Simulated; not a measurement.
Consider the redistribution: `CBNBN` + `[CH3][Al]([Cl])[Cl]` → `N[BH][Al]([Cl])[Cl]` + `CBNC`.

Gas-phase electronic energies from the program, PBE0-D4/def2-TZVP geometries. CBS: MP2 limit from def2 TZ/QZ plus the TZ coupled-cluster correction, frozen cores. DFT in def2-TZVPP. One conformer a species, not always the lowest.

```
          level  ΔE (kcal/mol)
         revPBE           36.8
CCSD/def2-TZVPP           40.8
```

(1) What does CCSD(T)/CBS give? (An estimate is asked.)

Largest T1 diagnostic among the species: 0.012.

## Answers

(1) The calculation gave: +41.1 kcal/mol. The listed levels differ from it by -4.3, -0.3 kcal/mol.

From PBE to PBE0 (25 % exact exchange), in def2-TZVPP and without D4, ΔE moves by +1.8 kcal/mol. At CCSD(T), def2-SVP lies −3.5 kcal/mol from the extrapolated value and def2-TZVPP −0.8 kcal/mol. Leaving LDA and LC-ωPBE aside and taking each functional with its dispersion term where it has one, the values, not all of them listed here, spread over 5.8 kcal/mol, from revPBE-D4 to B97M-V. LDA lies +1.4 kcal/mol from PBE without D4.

CCSD(T)/CBS has its own doubt, a few kJ/mol and more with outer-core shells, so smaller differences from it don't rank the levels.

Wall times of runs on species here (7 to 13 atoms): LC-wPBE/def2-TZVPP single point (3 runs), 1.5 to 3.7 s each; CCSD(T)/def2-TZVPP single point (4 runs), 27 s to 2.5 min each. They ran on 2 to 4 threads of Arm Neoverse V1 or Arm Neoverse V2 (where recorded). Some hosts were shared, so the times are rough. The program was a development build.
